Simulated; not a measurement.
Relaxation of CHAlFN (5 atoms, charge 0, multiplicity 1), to a largest force component of 0.02 eV/Å in at most 40 steps.

All numbers below come from UHF/def2-SVP.

```xyz
5
Properties=species:S:1:pos:R:3:forces:R:3
N 2.078 -1.032 0.900 -5.83 2.91 -2.34
C 1.049 -0.522 0.479 5.29 -2.78 1.98
Al -0.619 0.266 -0.218 -0.02 -0.11 -2.51
F -0.922 0.122 -1.954 0.52 0.20 3.18
H -1.536 1.093 0.751 0.04 -0.22 -0.31
```

Q: Where does it end, and by what steps?

A: The forces met the threshold. After 7 steps the energy has fallen by 0.640 eV; F4 moved furthest, 0.14 Å.

```tsv
step	energy less start (eV)	largest force component (eV/Å)	accepted
0	0.0000	5.831	yes
1	-0.5410	1.821	yes
2	-0.5914	1.830	yes
3	-0.6298	0.605	yes
4	-0.6389	0.120	yes
5	-0.6392	0.062	yes
6	-0.6398	0.046	yes
7	-0.6400	0.003	yes
```

```xyz
5
Properties=species:S:1:pos:R:3
N 2.002 -1.005 0.855
C 1.052 -0.533 0.442
Al -0.580 0.288 -0.218
F -0.871 0.108 -1.824
H -1.554 1.068 0.704
```

The run took 10 s on 1 thread of Arm Neoverse V2, with other jobs on the host, peak memory 0.14 GiB.
